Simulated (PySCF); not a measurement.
**At²⁺: excitation energy**

At²⁺ [Xe] 4f14 5d10 6s2 6p3 (4S) → At²⁺ [Xe] 4f14 5d10 6s2 6p2 6d1 (high-spin determinant), as a difference of total energies. Calculation: PySCF 2.14, in aug-cc-pVTZ-DK3 (9s8p6d3f, 84 functions); the spin-free X2C one-electron Hamiltonian (Gaussian nucleus). Correlated levels: valence: [Xe] 4f14 5d10 frozen. The calculations carry no spin-orbit coupling.

| method | excitation energy (eV) |
| --- | --- |
| UHF | 14.350 |
| MP2 (valence) | 14.160 |
| SCS-MP2 (valence) | 14.173 |
| CCSD (valence) | 14.158 |
| CCSD(T) (valence) | 13.651 |

**Question.** How much does correlation contribute at CCSD(T) (valence)?

**Answer.** 13.651 − (14.350) = -0.699 eV, measured against UHF.

Spin-orbit coupling is strong in these open shells (close to jj coupling). The scalar numbers leave it out and a first-order estimate fails, so it can dominate the gap to the real levels.

The promoted electron is Rydberg-like, and one or two diffuse shells describe it only roughly, which tends to raise the upper state.

The coupled-cluster amplitudes are large for the upper state (T1 above 0.03 or a double amplitude above 0.15), so a single reference is strained.

One determinant can mix LS terms or lose the atom's symmetry, so its energy needn't be that of a pure term.
